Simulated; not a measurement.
Total energies of AlMe2(SiH3) (C2H9AlSi) from the program at r2SCAN-D4/def2-TZVPD, gas phase (1 Eh = 27.2114 eV = 2625.5 kJ/mol). The reference geometry is relaxed at PBE0-D4/def2-SVP.

```
                 state   geometry  energy (Eh)
      charge 0 singlet  reference   -613.48908
     charge -1 doublet  reference   -613.49072
free Al atom (doublet)          –   -242.33061
 free C atom (triplet)          –    -37.83299
 free H atom (doublet)          –     -0.49993
free Si atom (triplet)          –   -289.34127
```

(1) Work out the vertical electron affinity, to the doublet.

(2) What is the binding energy per atom against free atoms?

(1) E(charge 0 singlet) − E(charge -1 doublet) = -613.48908 − (-613.49072) = 0.00164 Eh = 0.04 eV; so near zero that its sign isn't settled.

(2) Atoms: 1 × (-242.33061) + 2 × (-37.83299) + 9 × (-0.49993) + 1 × (-289.34127) = -611.83723 Eh. Binding: -611.83723 − (-613.48908) = 1.65185 Eh = 44.95 eV, or 3.46 eV for each of 13 atoms (no zero-point energy, no counterpoise term).

At r2SCAN-D4/def2-TZVPD the highest occupied level of the charge -1 doublet lies above zero (up to 2.09 eV). Energy differences put its binding near zero (0.04 eV; vertical, to the charge 0 singlet, at r2SCAN-D4/def2-TZVPD), which leaves it undecided.

Run times: of two timed runs behind this (r2SCAN-D4/def2-TZVPD single point; inputs of 13 atoms), the shorter took 4.5 s of wall time and the longer 9 s, on 4 threads of Arm Neoverse V1. Launch command: `dft run in.yaml --threads 4 --pin off --events-out ev --progress --plain --max-ram 3916MiB`. The hosts were shared, and the program was a development build.
